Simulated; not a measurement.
A geometry relaxed with PBE-D3(BJ)/def2-TZVP run with an electronic-structure code, charge 0, multiplicity 1:

```xyz
7

C     -0.9616     0.1674    -0.0007
S      0.3038    -0.7341    -0.9616
C      1.6755    -0.3391    -0.0656
N      2.6504    -0.0864     0.5317
H     -0.7522     1.2422    -0.0101
H     -1.0071    -0.2171     1.0235
H     -1.9088    -0.0329    -0.5172
```

Task: Write the SMILES and the bond lengths and angles.

Result: `CSC#N`
Bond lengths (Å): C1–S2 1.827, C1–H5 1.095, C1–H6 1.095, C1–H7 1.097, S2–C3 1.685, C3–N4 1.171. Bond angles (°): S2–C1–H5 110.3, S2–C1–H6 110.3, S2–C1–H7 105.1, H5–C1–H6 111.1, H5–C1–H7 109.9, H6–C1–H7 109.9, C1–S2–C3 99.7, S2–C3–N4 178.1.
